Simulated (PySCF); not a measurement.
Finite-field polarisability of Bi⁺ (bismuth, charge +1)

[Xe] 4f14 5d10 6s2 6p2, high-spin 3P determinant. All numbers are calculated (PySCF 2.14, scalar relativity through the core potential, in aug-cc-pVQZ-PP with ECP60MDF). Frozen: 5s2 5p6 5d10. Energy changes in a uniform field (μhartree):

| axis | F (au) | HF | MP2 | CCSD | CCSD(T) |
| --- | --- | --- | --- | --- | --- |
| x | 0.0029 | -101.738 | -101.961 | -102.030 | -102.158 |
| x | 0.0058 | -407.065 | -407.962 | -408.239 | -408.750 |
| y | 0.0026 | -99.154 | -99.197 | -99.436 | -99.550 |
| y | 0.0052 | -396.858 | -397.028 | -397.983 | -398.442 |

By symmetry the remaining axis equals y.

Problem. Derive α along x at CCSD(T) from the two fields.

Solution. With ΔE = −αF²/2 − γF⁴/24, α = −(16 ΔE(F) − ΔE(2F))/(6F²) = 24.29 bohr³.

Problem. And the mean polarisability at each level?

Solution. The components xx, yy, zz at CCSD(T) are 24.29, 29.45, 29.45, the third axis being equal by symmetry to one of the two computed. Means: HF 27.62, MP2 27.64, CCSD 27.70, CCSD(T) 27.73 bohr³.

Spin-orbit coupling is strong in this species (close to jj coupling), so the high-spin LS determinant is a model state, not a physical level.
